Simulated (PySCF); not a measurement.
Geometries of 3 isomers of C5H9FO, from PBE0-D3(BJ)/def2-SVP geometry optimisation, gas phase in PySCF 2.14.0. One conformer each, no zero-point energy, no frequencies.

Question: Which isomer lies lowest at this level?
A.
```xyz
16
angstrom
C      0.191    1.355   -0.682
C     -0.057    0.037    0.045
C     -0.490   -1.056   -0.942
C      1.200   -0.413    0.803
C     -1.175    0.239    1.043
O     -1.803    1.219    1.258
F     -1.430   -0.889    1.732
H      0.466    2.152    0.025
H      1.010    1.235   -1.406
H     -0.707    1.686   -1.223
H      0.307   -1.218   -1.683
H     -1.403   -0.765   -1.485
H     -0.682   -2.007   -0.426
H      1.531    0.355    1.519
H      1.021   -1.347    1.354
H      2.018   -0.585    0.087
```
B.
```xyz
16
angstrom
F      1.812    1.277    0.049
C      1.330    0.224   -0.710
C      0.987   -0.918    0.230
C     -0.222   -0.566    1.087
C     -1.361   -0.090    0.193
C     -0.880    1.029   -0.713
O      0.263    0.647   -1.463
H      2.123   -0.050   -1.425
H      1.870   -1.152    0.844
H      0.772   -1.804   -0.390
H     -0.530   -1.431    1.696
H      0.056    0.237    1.790
H     -1.721   -0.927   -0.431
H     -2.219    0.261    0.789
H     -1.642    1.307   -1.454
H     -0.643    1.929   -0.117
```
C.
```xyz
16
angstrom
C     -2.654    1.595   -0.560
C     -1.807    0.968    0.255
C     -0.937   -0.174   -0.144
O      0.390    0.090    0.267
C      1.251   -0.966    0.129
C      2.649   -0.507    0.428
F      0.904   -1.972    1.012
H     -3.298    2.403   -0.202
H     -2.739    1.323   -1.617
H     -1.731    1.264    1.308
H     -0.978   -0.337   -1.239
H     -1.293   -1.100    0.344
H      1.164   -1.417   -0.882
H      2.676   -0.079    1.440
H      3.347   -1.353    0.374
H      2.957    0.264   -0.291
```

Answer: A. That is `CC(C)(C)C(=O)F` (pivaloyl fluoride), 9.7 kcal/mol below the next.

```
         SMILES                           atoms numbered as above      E (Eh)  relative (kcal/mol)  relative (kJ/mol)  dipole (D)
 CC(C)(C)C(=O)F  [CH3:1][C:2]([CH3:3])([CH3:4])[C:5](=[O:6])[F:7]  -370.36609                  0.0                0.0        2.87
  F[C@H]1CCCCO1   [F:1][C@H:2]1[CH2:3][CH2:4][CH2:5][CH2:6][O:7]1  -370.35068                  9.7               40.5        1.92
C=CCO[C@@H](C)F  [CH2:1]=[CH:2][CH2:3][O:4][C@@H:5]([CH3:6])[F:7]  -370.30663                 37.3              156.1        1.34
```

As drawn, the lowest has a C=O bond and a quaternary carbon, which the highest lacks; the highest has a C=C bond outside aromatic rings, which the lowest lacks.

Timing: 3 timed runs behind this (PBE0-D3(BJ)/def2-SVP geometry optimisation; inputs of 16 atoms) took 60 to 75 s of wall time each, on one thread of Arm Neoverse V1 or Arm Neoverse V2 (where recorded). Some hosts were shared with other jobs.
